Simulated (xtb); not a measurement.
CH$_{4}$N, charge -1, singlet, at a GFN2-xTB geometry (a state made from the parent by changing its charge); xtb 6.7.1 with GFN2-xTB with GBSA(water).

Here is a job for xtb.
```
$ xtb mol.xyz --gfn 2 --chrg -1 --gbsa water --json

# file mol.xyz
6

C     -0.55009148     0.13763145     0.11693591
N      0.70591414    -0.29093378    -0.23103345
H     -0.83922377     0.17135556     1.26181893
H     -1.30757821    -0.53288115    -0.33122954
H     -0.89147856     1.21833411    -0.21627359
H      1.39743039     0.35393926     0.20130295
```

The log (banner, timings and long lists left out):

```
   ID    Z sym.   atoms
    1    6 C      1
    2    7 N      2
    3    1 H      3-6

           -------------------------------------------------
          |                Calculation Setup                |
           -------------------------------------------------

           -------------------------------------------------
          |                 G F N 2 - x T B                 |
           -------------------------------------------------

      * Solvation model:               GBSA
        Solvent                        water
        Parameter file                 internal GFN2-xTB/GBSA
        Dielectric constant                8.0200E+01
        Reference state                gsolv [1 M gas/solution]
        Free energy shift                  1.8574E-03 Eh       1.1656E+00 kcal/mol
        Temperature                        2.9815E+02 K
        Density                            1.0000E+00 kg/L
        Solvent mass                       1.8000E+01 g/mol
        Interaction kernel             Still
        Born radius scaling (c1)           1.5524E+00
        Born radii integrator          GBOBC
        Born offset                        2.4628E-02 a0       4.6540E-02 AA
        H-bond correction              true
        Ion screening                  false
        Surface tension                    1.0000E-05 Eh       1.5569E+01 dyn/cm
        Grid points                               230 per atom

          ...................................................
          :                      SETUP                      :
          :.................................................:
          :  # basis functions                  12          :
          :  # atomic orbitals                  12          :
          :  # shells                            8          :
          :  # electrons                        14          :
          :  max. iterations                   250          :
          :  Hamiltonian                  GFN2-xTB          :
          :  restarted?                      false          :
          :  GBSA solvation                   true          :
          :  PC potential                    false          :
          :  electronic temp.          300.0000000     K    :
          :  accuracy                    1.0000000          :
          :  -> integral cutoff          0.2500000E+02      :
          :  -> integral neglect         0.1000000E-07      :
          :  -> SCF convergence          0.1000000E-05 Eh   :
[...]
         :: total energy              -7.298852408118 Eh    ::
[...]
        12                          0.3526470               9.5960
      -------------------------------------------------------------
                  HL-Gap            0.3150491 Eh            8.5729 eV
             Fermi-level           -0.0789871 Eh           -2.1493 eV

     #   Z          covCN         q      C6AA      α(0)
     1   6 C        3.629     0.147    18.586     6.208
     2   7 N        1.768    -0.735    42.868     9.695
     3   1 H        0.899    -0.164     8.487     4.558
     4   1 H        0.922    -0.064     4.458     3.302
     5   1 H        0.899    -0.164     8.484     4.558
     6   1 H        0.858    -0.019     3.434     2.903

 Mol. C6AA /au·bohr⁶  :        425.114587
 Mol. C8AA /au·bohr⁸  :       7717.984789
 Mol. α(0) /au        :         31.223909

Wiberg/Mayer (AO) data.
largest (>0.10) Wiberg bond orders for each atom

 ---------------------------------------------------------------------------
     #   Z sym  total        # sym  WBO       # sym  WBO       # sym  WBO
 ---------------------------------------------------------------------------
     1   6 C    3.968 --     2 N    1.189     4 H    0.974     5 H    0.901
                             3 H    0.901
     2   7 N    2.312 --     1 C    1.189     6 H    0.979
     3   1 H    0.973 --     1 C    0.901
     4   1 H    0.996 --     1 C    0.974
     5   1 H    0.973 --     1 C    0.901
     6   1 H    1.000 --     2 N    0.979
 ---------------------------------------------------------------------------

Topologies differ in total number of bonds
Writing topology from bond orders to xtbtopo.mol

molecular dipole:
                 x           y           z       tot (Debye)
 q only:       -0.487       0.062       0.061
   full:       -0.732       0.462       0.353       2.376
molecular quadrupole (traceless):
                xx          xy          yy          xz          yz          zz
 q only:       -1.405       1.542       0.664       1.177      -0.278       0.741
  q+dip:       -1.295       2.446       0.592       1.816      -0.423       0.703
   full:       -0.984       2.518       0.473       1.847      -0.326       0.511

           -------------------------------------------------
          | TOTAL ENERGY               -7.298852408118 Eh   |
          | GRADIENT NORM               0.011832019209 Eh/α |
          | HOMO-LUMO GAP               8.572923724202 eV   |
           -------------------------------------------------

normal termination of xtb
```
